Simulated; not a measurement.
Correlation energies from several functionals, in hartree. Species: Am [Rn] 5f7 7s2; Rn [Rn]; Bh [Rn] 5f14 6d5 7s2; He+ 1s1. Method: non-relativistic Kohn-Sham, r2SCAN, spin-polarised, spherical densities, point nucleus; meta-GGA in the generalised Kohn-Sham scheme; computed with a radial shooting solver on a logarithmic mesh with Libxc functionals. Every spin shell is full or empty, so the densities are truly spherical. Functionals are evaluated on that one density, not self-consistently.

functional       Am       Rn       Bh         He+
PW92        -10.015  -8.9915  -11.541   -0.029449
VWN5        -10.055  -9.0270  -11.586   -0.029391
Wigner      -5.0404  -4.6461  -5.7074           0
Chachiyo    -9.9036  -8.8947  -11.422   -0.029221
PBE         -5.9737  -5.3257  -6.9797  -0.0061511
AM05        -9.4698  -8.4812  -10.945   -0.025733
TPSS        -5.9714  -5.3234  -6.9725           0
revTPSS     -6.0195  -5.3689  -7.0226           0
SCAN        -6.0365  -5.3419  -7.0461           0
B95         -7.4540  -6.6058  -8.7246           0
Tao-Mo      -5.8567  -5.2061  -6.8546           0

Cost: 4 timed runs behind this took 0.09 to 1.2 s of wall time each, on one thread (processor not recorded).
